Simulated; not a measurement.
All-electron atom: In II in [Kr] 4d10 5s1 5p1 (not the ground configuration). Calculated with a radial shooting solver on a logarithmic mesh with Libxc functionals: Dirac Kohn-Sham, exchange-only LDA, spin-unpolarised, spherical densities, point nucleus; open shells fill j = l - 1/2 first.

Normalised radial functions P(r) = r R(r) (large component), r in bohr:

r	4p1/2	4p3/2	5p3/2
0.002144	0.0061	0.0028	0.0007
0.002859	0.0093	0.0048	0.0012
0.003844	0.0144	0.0083	0.0021
0.005168	0.0225	0.0144	0.0037
0.006893	0.0349	0.0244	0.0063
0.009268	0.0550	0.0412	0.0106
0.01246	0.0858	0.0681	0.0176
0.01662	0.1301	0.1081	0.0279
0.02234	0.1936	0.1677	0.0433
0.03004	0.2749	0.2467	0.0636
0.04007	0.3609	0.3346	0.0862
0.05387	0.4287	0.4113	0.1059
0.07242	0.4243	0.4252	0.1091
0.0966	0.2905	0.3166	0.0806
0.1299	-0.0098	0.0401	0.0086
0.1746	-0.4000	-0.3452	-0.0907
0.2329	-0.6547	-0.6274	-0.1609
0.3131	-0.5238	-0.5525	-0.1342
0.421	0.0709	-0.0076	0.0155
0.5615	0.7959	0.7139	0.1969
0.7549	1.1973	1.1620	0.2625
1.015	1.0417	1.0614	0.1136
1.354	0.6086	0.6492	-0.1738
1.82	0.2332	0.2628	-0.4620
2.447	0.0559	0.0675	-0.6104
3.263	0.0080	0.0105	-0.5715
4.388	0.0005	0.0007	-0.3904
5.899	0.0000	0.0000	-0.1856
7.868	0.0000	0.0000	-0.0585
10.58	0.0000	0.0000	-0.0102

4p1/2: eigenvalue -90.075 eV, 2 radial nodes at r = 0.129, 0.409 bohr, <r> = 0.901 bohr, 90 % of the charge inside 1.33 bohr. 4p3/2: eigenvalue -83.350 eV, 2 radial nodes at r = 0.134, 0.422 bohr, <r> = 0.932 bohr, 90 % of the charge inside 1.38 bohr. 5p3/2 (empty): eigenvalue -8.277 eV, 3 radial nodes at r = 0.133, 0.411, 1.15 bohr, <r> = 3.20 bohr, 90 % of the charge inside 4.80 bohr.

Timing: the run behind this needed 0.13 s of wall time on one thread (processor not recorded).
